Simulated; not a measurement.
CH6GaNO, singlet: a saddle search.

Input (in.yaml):

```yaml
crystal:
  periodic: [false, false, false]
  atoms:
    - {symbol: Ga, position_ang: [-0.259700, -0.444100, -0.299300]}
    - {symbol: N, position_ang: [-0.260300, 1.543500, -0.847700]}
    - {symbol: O, position_ang: [-1.163500, -0.619500, -1.720100]}
    - {symbol: H, position_ang: [-0.891000, 0.699000, -1.641000]}
    - {symbol: C, position_ang: [0.615900, -1.254800, 1.346300]}
    - {symbol: H, position_ang: [-0.871400, 2.256100, -0.459700]}
    - {symbol: H, position_ang: [0.508100, 2.023000, -1.307500]}
    - {symbol: H, position_ang: [0.424200, -2.329000, 1.365700]}
    - {symbol: H, position_ang: [0.207500, -0.796000, 2.245700]}
    - {symbol: H, position_ang: [1.690300, -1.078000, 1.317600]}
basis:
  gaussian: {orbitals: def2-SVP}
hamiltonian: {xc: pbe0, dispersion: d4}
saddle:
  max_steps: 30
```

Run by:

```bash
dft run in.yaml --threads 4 --pin off --events-out ev --progress --plain --max-ram 9574MiB
```

Output of the program:

```
Functional definition: PBE0
  name "PBE0"
  cite "Adamo & Barone, J. Chem. Phys. 110, 6158 (1999) doi:10.1063/1.478522"
  cite "Perdew, Burke & Ernzerhof, Phys. Rev. Lett. 77, 3865 (1996) doi:10.1103/PhysRevLett.77.3865"
  parent pbe
  parameter a = 0.25
  parameter kappa = 0.804
  parameter beta = 0.06672455060314922
  exchange = (1 - a)*pbe_x(kappa = kappa, mu = beta*pi^2/3) + a*exact_x
  correlation = pbe_c(beta = beta)
1125 factors; integrals over basis functions are off by at most 3.6e-4 eV
mean field evaluation 1: about -57013.7889 eV, gradient 8.1e1 eV
mean field evaluation 2: about -56961.3016 eV, gradient 1.6e2 eV
mean field evaluation 4: about -57026.9462 eV, gradient 7.7e0 eV
mean field evaluation 8: about -57027.0838 eV, gradient 3.6e-1 eV
mean field evaluation 16: about -57027.0841 eV, gradient 2.0e-5 eV
mean field -57027.08410584 eV, -2095.7066865437 hartree, gradient 2.0e-5 eV, S^2 0.000000; 0 other end points of the search recorded, 0 dependent functions left out
the calculation of the forces begins
reference -57027.08413629 eV, -2095.7066876628 hartree; 29, 29 occupied and 75, 75 virtual orbitals, 1125 factors
saddle search: the rotation starts from a random direction (saddle.seed = 0)
these checks for a lower state are left out or cut short: stability, starts, cluster_reference, orbital_swaps, neighbouring_geometries, increment
1125 factors; integrals over basis functions are off by at most 3.7e-4 eV
mean field -57027.08617535 eV, -2095.7067625969 hartree, gradient 9.2e-7 eV, S^2 0.000000; 0 other end points of the search recorded, 0 dependent functions left out
the calculation of the forces begins
reference -57027.08620580 eV, -2095.7067637158 hartree; 29, 29 occupied and 75, 75 virtual orbitals, 1125 factors
these checks for a lower state are left out or cut short: stability, starts, cluster_reference, orbital_swaps, neighbouring_geometries, increment
1125 factors; integrals over basis functions are off by at most 3.6e-4 eV
mean field -57027.08294963 eV, -2095.7066440539 hartree, gradient 2.7e-6 eV, S^2 0.000000; 0 other end points of the search recorded, 0 dependent functions left out
the calculation of the forces begins
reference -57027.08298009 eV, -2095.7066451732 hartree; 29, 29 occupied and 75, 75 virtual orbitals, 1125 factors
these checks for a lower state are left out or cut short: stability, starts, cluster_reference, orbital_swaps, neighbouring_geometries, increment
1125 factors; integrals over basis functions are off by at most 3.6e-4 eV
mean field evaluation 32: about -57027.0811 eV, gradient 3.4e-4 eV
mean field -57027.08112552 eV, -2095.7065770189 hartree, gradient 1.8e-6 eV, S^2 0.000000; 0 other end points of the search recorded, 0 dependent functions left out
the calculation of the forces begins
[...]
mean field -57027.07037976 eV, -2095.7061821196 hartree, gradient 2.3e-6 eV, S^2 0.000000; 0 other end points of the search recorded, 0 dependent functions left out
the calculation of the forces begins
reference -57027.07041018 eV, -2095.7061832374 hartree; 29, 29 occupied and 75, 75 virtual orbitals, 1125 factors
these checks for a lower state are left out or cut short: stability, starts, cluster_reference, orbital_swaps, neighbouring_geometries, increment
1125 factors; integrals over basis functions are off by at most 3.6e-4 eV
mean field -57027.07899625 eV, -2095.7064987699 hartree, gradient 3.3e-6 eV, S^2 0.000000; 0 other end points of the search recorded, 0 dependent functions left out
the calculation of the forces begins
reference -57027.07902668 eV, -2095.7064998882 hartree; 29, 29 occupied and 75, 75 virtual orbitals, 1125 factors
these checks for a lower state are left out or cut short: stability, starts, cluster_reference, orbital_swaps, neighbouring_geometries, increment
1125 factors; integrals over basis functions are off by at most 3.6e-4 eV
mean field -57027.06832573 eV, -2095.7061066353 hartree, gradient 2.7e-6 eV, S^2 0.000000; 0 other end points of the search recorded, 0 dependent functions left out
the calculation of the forces begins
reference -57027.06835613 eV, -2095.7061077523 hartree; 29, 29 occupied and 75, 75 virtual orbitals, 1125 factors
these checks for a lower state are left out or cut short: stability, starts, cluster_reference, orbital_swaps, neighbouring_geometries, increment
1125 factors; integrals over basis functions are off by at most 3.6e-4 eV
mean field -57027.07897858 eV, -2095.7064981203 hartree, gradient 3.3e-6 eV, S^2 0.000000; 0 other end points of the search recorded, 0 dependent functions left out
the calculation of the forces begins
reference -57027.07900901 eV, -2095.7064992386 hartree; 29, 29 occupied and 75, 75 virtual orbitals, 1125 factors
saddle step   1: F+E_penalty+E_count = -57027.22233521 eV  max|allowed force component| = 2.287e0 eV/Å  curvature = -13.3957 eV/Å²  mode residual = 2.84e-2 eV/Å²  Δτ_max = 0.0000 Å  (15 rotations, 19 force calls, 303 SCF iters)  cluster: 3 rotations left out, max|force component along them| = 3.610e-8 eV/Å
saddle step   2: F+E_penalty+E_count = -57027.32628545 eV  max|allowed force component| = 1.230e0 eV/Å  curvature = -8.9863 eV/Å²  mode residual = 1.89e0 eV/Å²  Δτ_max = 0.0638 Å  (1 rotations, 3 force calls, 61 SCF iters)  cluster: 3 rotations left out, max|force component along them| = 6.721e-8 eV/Å
saddle step   3: F+E_penalty+E_count = -57027.35381972 eV  max|allowed force component| = 4.275e-1 eV/Å  curvature = -8.0092 eV/Å²  mode residual = 3.60e-1 eV/Å²  Δτ_max = 0.0261 Å  (1 rotations, 3 force calls, 60 SCF iters)  cluster: 3 rotations left out, max|force component along them| = 3.101e-8 eV/Å
saddle step   4: F+E_penalty+E_count = -57027.36133829 eV  max|allowed force component| = 3.489e-1 eV/Å  curvature = -8.2212 eV/Å²  mode residual = 4.21e-1 eV/Å²  Δτ_max = 0.0544 Å  (1 rotations, 3 force calls, 61 SCF iters)  cluster: 3 rotations left out, max|force component along them| = 2.548e-8 eV/Å
saddle step   5: F+E_penalty+E_count = -57027.36788373 eV  max|allowed force component| = 1.699e-1 eV/Å  curvature = -8.2183 eV/Å²  mode residual = 3.30e-1 eV/Å²  Δτ_max = 0.0196 Å  (1 rotations, 3 force calls, 62 SCF iters)  cluster: 3 rotations left out, max|force component along them| = 4.723e-8 eV/Å
saddle step   6: F+E_penalty+E_count = -57027.36870912 eV  max|allowed force component| = 8.436e-2 eV/Å  curvature = -8.2155 eV/Å²  mode residual = 1.74e-1 eV/Å²  Δτ_max = 0.0037 Å  (1 rotations, 3 force calls, 56 SCF iters)  cluster: 3 rotations left out, max|force component along them| = 7.194e-8 eV/Å
saddle step   7: F+E_penalty+E_count = -57027.37046526 eV  max|allowed force component| = 7.339e-2 eV/Å  curvature = -8.1595 eV/Å²  mode residual = 2.64e-1 eV/Å²  Δτ_max = 0.0175 Å  (1 rotations, 3 force calls, 61 SCF iters)  cluster: 3 rotations left out, max|force component along them| = 4.743e-8 eV/Å
saddle step   8: F+E_penalty+E_count = -57027.37108617 eV  max|allowed force component| = 7.237e-2 eV/Å  curvature = -8.1833 eV/Å²  mode residual = 3.78e-1 eV/Å²  Δτ_max = 0.0215 Å  (1 rotations, 3 force calls, 62 SCF iters)  cluster: 3 rotations left out, max|force component along them| = 4.668e-8 eV/Å
saddle step   9: F+E_penalty+E_count = -57027.37172867 eV  max|allowed force component| = 5.606e-2 eV/Å  curvature = -8.1791 eV/Å²  mode residual = 2.18e-1 eV/Å²  Δτ_max = 0.0108 Å  (1 rotations, 3 force calls, 69 SCF iters)  cluster: 3 rotations left out, max|force component along them| = 4.391e-8 eV/Å
saddle step  10: F+E_penalty+E_count = -57027.37179373 eV  max|allowed force component| = 2.655e-2 eV/Å  curvature = -8.1933 eV/Å²  mode residual = 1.72e-1 eV/Å²  Δτ_max = 0.0028 Å  (1 rotations, 8 force calls, 131 SCF iters)  cluster: 3 rotations left out, max|force component along them| = 4.073e-8 eV/Å
saddle search: the force at step 11 is within saddle.f_tol, and the search now checks the order of the point unasked, as it does wherever a lone molecule whose rigid rotations it leaves out would converge (saddle.isolated_cluster): at most 100 rotations across the mode and 202 force calls, two more next to a line or behind a second negative curvature, two more where it reads a positive, two for each turn that reads one and six more at each negative that it reads, and up to 22 at one that stands (24 where saddle.amplitude is under 0.005 Å), over each length that the point is read over (saddle.order_check: false declines the check)
saddle search: the rotation starts from a random direction (saddle.seed = 0)
saddle step  11: F+E_penalty+E_count = -57027.37180291 eV  max|allowed force component| = 1.341e-3 eV/Å  curvature = -8.5721 eV/Å² (error put at 0.0095; -8.5814 at half of saddle.amplitude)  mode residual = 1.61e-1 eV/Å²  Δτ_max = 0.0020 Å  (1 rotations, 32 force calls, 486 SCF iters)  order check (unasked): unresolved, curvature across the mode = +0.0238 eV/Å² (24 force calls)  cluster: 3 rotations left out, max|force component along them| = 7.559e-8 eV/Å
saddle search: converged; its order check could not tell the order of the point: after 19 rotations it read +0.024 eV/Å² across the mode with a residual of 7.39e-2 eV/Å², and holds the second-lowest curvature to +0.024 eV/Å² at the most. That shows no second curvature under the negative of saddle.curvature_tol, and does not show that there is none
Total energy: -57027.37183309 eV, -2095.7172603250 hartree
Atom 0 at    -0.272840    -0.520972    -0.298505 Å, force     0.000603    -0.001199     0.001341 eV/Å
Atom 1 at    -0.274563     1.463887    -0.849941 Å, force     0.000696     0.000880     0.000726 eV/Å
Atom 2 at    -1.182431    -0.588407    -1.757415 Å, force    -0.000038     0.000244     0.000147 eV/Å
Atom 3 at    -0.873965     0.757083    -1.628509 Å, force    -0.000604    -0.000508    -0.000688 eV/Å
Atom 4 at     0.593022    -1.205379     1.295954 Å, force    -0.000680     0.000492    -0.001260 eV/Å
Atom 5 at    -0.837565     2.162076    -0.365470 Å, force    -0.000071     0.000204    -0.000096 eV/Å
Atom 6 at     0.554486     1.925695    -1.222174 Å, force     0.000078    -0.000041    -0.000288 eV/Å
Atom 7 at     0.445981    -2.290290     1.386627 Å, force     0.000324    -0.000021     0.000061 eV/Å
Atom 8 at     0.176779    -0.711259     2.186004 Å, force    -0.000377    -0.000199     0.000077 eV/Å
Atom 9 at     1.671196    -0.992233     1.253428 Å, force     0.000068     0.000149    -0.000022 eV/Å
Dipole moment:     0.519857     0.471606     0.713710 e Å

[the SCF lines of later steps are left out]
```

Hardware: 4 CPU threads of an Arm Neoverse V1, shared host. Wall time about 96 s.


The run ended normally. No guess of the unstable mode was given, so the search starts along a random direction and may reach another saddle than the intended one.